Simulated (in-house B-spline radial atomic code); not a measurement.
## Cm III (Cm2+): [Rn] (5f5/2)6 (5f7/2)2

Method: Dirac-Hartree-Fock, average of the jj configuration, Fermi nucleus of rms radius 5.81532 fm. Calculated with an all-electron radial atomic-structure program (B-spline basis).

Z_r = [3n² - l(l+1)]/(2<r>); Z_e = n√(-2ε); the last column is Slater's effective charge. Values are occupation-weighted means over j. An effective charge above Z reflects the relativistic contraction of the inner shells.

| shell | electrons | ε (eV) | <r> (bohr) | Z_r | Z_e | Slater |
| --- | --- | --- | --- | --- | --- | --- |
| 1s | 2 | -129210 | 0.01281 | 117.12 | 97.45 | 95.70 |
| 2s | 2 | -24737 | 0.05288 | 113.46 | 85.28 | 91.85 |
| 2p | 6 | -20701 | 0.04977 | 100.45 | 78.01 | 91.85 |
| 3s | 2 | -6427.1 | 0.1378 | 97.94 | 65.20 | 84.75 |
| 3p | 6 | -5285.6 | 0.1421 | 87.98 | 59.13 | 84.75 |
| 3d | 10 | -4162.4 | 0.1313 | 79.99 | 52.47 | 74.85 |
| 4s | 2 | -1734.1 | 0.2985 | 80.41 | 45.16 | 68.25 |
| 4p | 6 | -1350.7 | 0.3204 | 71.79 | 39.86 | 68.25 |
| 4d | 10 | -927.57 | 0.3342 | 62.84 | 33.03 | 56.85 |
| 4f | 14 | -514.89 | 0.3273 | 54.99 | 24.61 | 45.45 |
| 5s | 2 | -416.59 | 0.6185 | 60.63 | 27.67 | 38.35 |
| 5p | 6 | -291.54 | 0.6915 | 52.78 | 23.15 | 38.35 |
| 5d | 10 | -146.57 | 0.8125 | 42.46 | 16.41 | 24.85 |
| 6s | 2 | -76.429 | 1.386 | 38.96 | 14.22 | 11.45 |
| 6p | 6 | -43.933 | 1.698 | 31.22 | 10.78 | 11.45 |
| 5f | 8 | -23.351 | 1.241 | 25.38 | 6.55 | 15.55 |

The least bound orbital is 5f7/2 at -21.08 eV, while the most diffuse is 6p3/2 (<r> = 1.784 bohr against 1.29 bohr): energy order and size order differ.

For the 1s electron the small component carries 14.1 % of the norm, the zero-frequency Breit interaction raises the level by 593.8 eV, self-energy by 417.3 eV, and vacuum polarisation lowers it by 111 eV.

The density falls to 0.001 bohr⁻³ at 3.635 bohr; Σ<r²> = 54.973 bohr² gives, by the non-relativistic formula and without the paramagnetism of open shells, a Langevin diamagnetic susceptibility of -43.54×10⁻⁶ cm³/mol.

Cost: the run behind this took 1.6 s on one thread (processor not recorded).
